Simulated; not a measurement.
C$_{3}$H$_{7}$Se, charge -1, singlet, geometry from GFN2-xTB (a state made from the parent by changing its charge) (a gas-phase anion, which may not be bound at this level). Base run: HF/STO-3G run with an electronic-structure code.

The input:
Input:
```yaml
crystal:
  periodic: [false, false, false]
  atoms:
    - {symbol: C, position_ang: [-0.60067683, -1.59992998, 1.03991767]}
    - {symbol: C, position_ang: [0.33862796, -0.43063257, 0.81747139]}
    - {symbol: C, position_ang: [1.73280627, -0.89550214, 0.44438238]}
    - {symbol: Se, position_ang: [-0.38047980, 0.76682517, -0.58379443]}
    - {symbol: H, position_ang: [-0.23341993, -2.23811967, 1.84917560]}
    - {symbol: H, position_ang: [-0.67734157, -2.19179644, 0.12915845]}
    - {symbol: H, position_ang: [-1.59536674, -1.24037462, 1.29536292]}
    - {symbol: H, position_ang: [0.38319247, 0.18624640, 1.72176246]}
    - {symbol: H, position_ang: [2.15529599, -1.51701824, 1.23954418]}
    - {symbol: H, position_ang: [1.69574969, -1.47541176, -0.47648536]}
    - {symbol: H, position_ang: [2.38365884, -0.03919325, 0.27986375]}
basis:
  gaussian:
    orbitals: STO-3G
hamiltonian:
  xc: hf
total_charge: -1
```

The base run was repeated with changes; each row names its change, and settings that it needs were set with it.

```csv
change,ΔE vs base (mEh)
base,0.000
fitting.mean_field = cc-pVTZ-JKFIT,5.923
lower_state_search = full,0.000
lower_state_search = light,0.000
accuracy = high,-0.019
nuclear_model = gaussian,7.893
"point_charge = charge:1.0 position_ang:-2.3367, -5.3407, 1.8746",-82.142
fitting.mean_field = def2-universal-JKFIT,-0.440
lower_state_search = off,0.000
"point_charge = charge:-1.0 position_ang:-0.865, -5.356, -2.0037",83.930
forces = on,0.000
```

A gas-phase anion may not be bound at this level; its values then depend on the basis.
